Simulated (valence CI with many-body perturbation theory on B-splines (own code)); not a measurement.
## Fr³⁷⁺: what each term of the Hamiltonian does

Computed by relativistic CI+MBPT: four valence electrons over a frozen Dirac-Fock core [Kr] 4d10, radial functions for each j: 8 s, 8 p, 9 d, 9 f, 6 g, 3 h, 2 i, with the one-electron correlation potential Σ1, the two-electron term Σ2, the three-electron term Σ3, Breit, model QED; selected CI, second order for the rest, scaled by the run's own slope (own B-spline code, finite nucleus).

The last digits are not significant, and no measured levels were compared; by estimate large intervals hold to a few tenths of a per cent, small ones and those within an open d or f shell to about a per cent. Core correlation moves these levels by up to 6900 cm⁻¹, and in measured spectra 5 to 20 % of such shifts remained as error; rates that hang on mixing are uncertain with them. Only levels of the ground parity were solved; by the run's estimate the other parity begins above the list, which can be wrong where configurations are misplaced.

Each rung adds one term. CI alone is the Dirac-Coulomb CI over the frozen core; QED comes last and gives the full result, which names the levels. Energies are above (4f5/2^4) J=4 on the same rung, in eV.

Levels are named by their leading jj configuration (3d3/2^4 stands for four electrons in 3d with j = 3/2), which in mixed levels can hold well under half, so a name can repeat and another be missing. Letters in brackets count levels of one name in rising energy.

```
                    Level  CI alone    + Σ1    + Σ2    + Σ3  + Breit    Full
            (4f5/2^4) J=2     5.488   5.488   5.067   5.160    5.317   5.313
  (4f5/2^3 4f7/2) J=5 [a]     7.015   7.119   7.349   7.369    6.983   7.017
  (4f5/2^3 4f7/2) J=4 [a]    10.723  10.818  10.828  10.851   10.582  10.611
  (4f5/2^3 4f7/2) J=6 [a]    10.904  11.033  11.251  11.258   10.626  10.668
  (4f5/2^3 4f7/2) J=1 [a]    11.239  11.345  11.251  11.359   11.200  11.233
      (4f5/2^3 4f7/2) J=7    12.581  12.703  12.827  12.818   12.083  12.121
  (4f5/2^3 4f7/2) J=3 [a]    12.763  12.873  12.804  12.881   12.592  12.625
  (4f5/2^3 4f7/2) J=2 [a]    13.196  13.305  13.088  13.165   12.941  12.974
      (4f5/2^3 4f7/2) J=8    13.656  13.773  13.852  13.857   13.008  13.044
  (4f5/2^3 4f7/2) J=3 [b]    13.741  13.853  13.594  13.699   13.491  13.524
  (4f5/2^3 4f7/2) J=2 [b]    14.444  14.567  14.457  14.400   14.122  14.159
            (4f5/2^4) J=0    15.423  15.455  14.669  14.771   15.030  15.032
  (4f5/2^3 4f7/2) J=5 [b]    16.427  16.560  16.414  16.460   15.975  16.014
(4f5/2^2 4f7/2^2) J=6 [a]    17.699  17.897  18.245  18.233   17.486  17.549
  (4f5/2^3 4f7/2) J=4 [b]    18.566  18.728  18.476  18.626   18.165  18.213
(4f5/2^2 4f7/2^2) J=7 [a]    19.451  19.670  20.010  20.031   19.056  19.126
(4f5/2^2 4f7/2^2) J=8 [a]    20.831  21.056  21.351  21.396   20.262  20.333
  (4f5/2^3 4f7/2) J=1 [b]    21.488  21.622  21.001  21.120   21.041  21.078
(4f5/2^2 4f7/2^2) J=4 [a]    21.498  21.709  21.619  21.702   21.168  21.229
  (4f5/2^3 4f7/2) J=4 [c]    22.026  22.180  21.910  21.995   21.501  21.549
(4f5/2^2 4f7/2^2) J=2 [a]    21.844  22.060  22.128  22.216   21.711  21.777
(4f5/2^2 4f7/2^2) J=3 [a]    22.191  22.411  22.507  22.594   22.005  22.073
(4f5/2^2 4f7/2^2) J=5 [a]    22.534  22.734  22.649  22.693   22.060  22.120
(4f5/2^2 4f7/2^2) J=5 [b]    22.909  23.116  23.070  23.112   22.464  22.527
(4f5/2^2 4f7/2^2) J=2 [b]    22.760  22.967  22.968  22.958   22.494  22.557
  (4f5/2^3 4f7/2) J=6 [b]    23.559  23.727  23.383  23.484   22.855  22.902
    (4f5/2^2 4f7/2^2) J=1    23.127  23.349  23.510  23.515   22.986  23.055
(4f5/2^2 4f7/2^2) J=3 [b]    23.718  23.914  23.658  23.778   23.322  23.379
    (4f5/2^2 4f7/2^2) J=9    24.735  24.960  25.094  25.160   23.893  23.962
(4f5/2^2 4f7/2^2) J=8 [b]    24.673  24.903  25.169  25.155   23.982  24.053
(4f5/2^2 4f7/2^2) J=4 [b]    24.896  25.115  25.136  25.186   24.540  24.606
```

Task: How does the ionisation energy move along the ladder, and which term matters most?

Result: CI alone 1570.1, + Σ1 1573.8, + Σ2 1584.1, + Σ3 1584.2, + Breit 1583.7, + QED 1583.8 eV. The largest step is Σ2, 10.3 eV. NIST lists 1600 ± 80 eV (theoretical).

Time and hardware: the calculation behind this needed 4.6 min of wall time on one thread of Intel Xeon at 2.3 GHz. The host was shared with other jobs.
